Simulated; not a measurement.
Gas-phase electronic energies from the program, PBE0-D4/def2-TZVP geometries. CCSD(T)/CBS adds triple-zeta CCSD(T) − MP2 to the extrapolated MP2 energy (def2 sets, frozen cores). This one scheme is used for every species. Functionals use def2-TZVPP. For Ge outer-core shells are correlated without core-valence functions, which leaves a few kJ/mol of doubt a bond. Scalar relativity is left out up to krypton.

Consider the formal exchange of groups at a Ge–Cl bond: `[CH3][GeH]([CH3])[Cl]` + CH₄ → `[CH3][GeH]([CH3])[CH3]` + HCl.

CCSD(T)/CBS gives +1.09 eV.

Question: Another level gave +1.18 eV. Which?
A. CCSD/def2-TZVPP
B. HF/def2-TZVPP
C. PBE/def2-TZVPP
D. r2SCAN0/def2-TZVPP

Answer: D. r2SCAN0 1.18, PBE 1.12, CCSD/def2-TZVPP 1.06, HF/def2-TZVPP 1.29 eV.

Largest T1 diagnostic among the species: 0.009.

Leaving LDA and LC-ωPBE aside and taking each functional with its dispersion term where it has one, the values, not all of them listed here, spread over 0.11 eV, from revPBE-D4 to BHLYP-D4. LDA lies −0.07 eV from PBE without D4. From BLYP to BHLYP (50 % exact exchange), in def2-TZVPP and without D4, ΔE moves by +0.04 eV. In def2-TZVPP, CCSD(T) changes the Hartree–Fock value by −0.23 eV (the triples alone add −0.01 eV) and MP2 changes it by −0.20 eV.

CCSD(T)/CBS has its own doubt, a few kJ/mol and more with outer-core shells, so smaller differences from it don't rank the levels.

Wall-clock times of runs on species here (2 to 14 atoms): revPBE-D4/def2-TZVPP single point (4 runs), 0.2 to 1.9 s each; CCSD(T)/def2-TZVPP single point (4 runs), 0.25 s to 2.8 min each. They ran on 2 to 4 threads of Arm Neoverse V2 or Intel Xeon Platinum 8488C (where recorded). Some hosts were shared, so the times are rough. The program was a development build.
